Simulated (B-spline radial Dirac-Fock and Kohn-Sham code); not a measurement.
# Auger decay of the N1 hole in Fr⁴⁺

System: francium as Fr⁴⁺ in the configuration [Xe] 4f14 5d10 6s2 6p3.

Model: one-electron (LDA, Dirac) transition rates at Dirac-Fock energies. Program: an atomic code on a B-spline grid. Kinetic energies are configuration averages from the vacuum level; the two-hole energies are estimated from single-hole states.

```csv
transition,kinetic energy (eV),width (meV),share (%)
N1-N3O1,3.01,828,6.2
N1-N2O4,16.10,1220,9.2
N1-N2O5,21.30,1930,14.5
N1-N3O2,–,1010,7.6
N1-N3O3,97.68,1000,7.5
N1-N3O4,183.8,872,6.6
N1-N3O5,189.4,1090,8.2
N1-N5O1,272.1,440,3.3
N1-N6O1,585.6,366,2.8
N1-N7O1,593.0,475,3.6
```

A dash stands for an energy that rests on an unreliable hole state.

Coster-Kronig rates are the weakest part of this model and often come out 1.5 to 2.5 times too large. Channels within a few eV of threshold rest on estimated energies and may be closed in reality. The listed channels hold 69 % of the non-radiative rate. Summed by principal shells, of 13.3 eV in all: NNO 81.6 %, NNN 8.6 %, NNP 7.3 %, NOO 2.1 %, NOP 0.4 %.

Values without a named source are computed, but for edge energies of neutral atoms, which are taken from tables.
